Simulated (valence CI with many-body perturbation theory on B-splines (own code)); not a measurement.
Sensitivity of CI+MBPT for V16+

Computed by configuration interaction combined with many-body perturbation theory (CI+MBPT): five valence electrons over a frozen Dirac-Fock core [He], a basis of 6 s, 6 p, 5 d, 3 f, 1 g functions for each j, with the one-electron correlation potential Σ1, the two-electron term Σ2, the three-electron term Σ3, Breit, model QED; selected CI, second order for the rest, scaled by the run's own slope (own B-spline code, finite nucleus).

No measured levels were compared; by estimate levels of excited configurations hold to 0.05 to 0.15 % of their energy, terms of the ground configuration to about 0.5 %. Among the levels kept, up to 2400 cm⁻¹ of a level comes from second order outside the variational space, and about a tenth of that is noise between levels of different J, which matters for small intervals.

The reference run has the lowest level 2s²2p³ ⁴S°_3/2 and an ionisation energy of 1164.53 eV. Its largest variational space holds 12401 state functions.

Changed runs:
A. correlating orbitals by l 3 3 3 2 1 → 6 1 2 1 2
B. scale of Σ2 1 → 0.8
C. logarithmic knot step 0.27 → 0.2
D. factor on the speed of light 1 → 1.1 (bad on purpose)

Excitation energies of the reference run in cm⁻¹, and shifts in cm⁻¹:

```tsv
Level	Reference	A	B	C	D
2s²2p³ ²D°_3/2	121507	+122	-91	+0.1	+1994
2s²2p³ ²D°_5/2	140823	+107	-79	+0.2	-2787
2s²2p³ ²P°_1/2	212143	+191	-168	+0.2	-3558
2s²2p³ ²P°_3/2	241187	+160	-150	+0.5	-11461
2s2p⁴ ⁴P_5/2	627785	-243	+116	+1.3	-8050
2s2p⁴ ⁴P_3/2	666402	-242	+112	+1.5	-15029
2s2p⁴ ⁴P_1/2	681829	-241	+110	+1.6	-16917
2s2p⁴ ²D_3/2	867802	-1.9	+198	+1.6	-12189
2s2p⁴ ²D_5/2	873775	-18	+190	+1.6	-14141
2s2p⁴ ²S_1/2	1001100	+208	+181	+1.6	-11609
2s2p⁴ ²P_3/2	1039950	+173	+535	+1.7	-12590
2s2p⁴ ²P_1/2	1094510	+171	+464	+2.0	-22814
Ionisation energy (eV)	1164.53	-0.019	-0.0063	+0.00028	+0.65
```

Timing: 5 timed runs behind this needed 17 to 19 s of wall time each (median 19 s), on one thread of Intel Xeon 6975P-C (Granite Rapids). The hosts were shared with other jobs, which can slow a run.
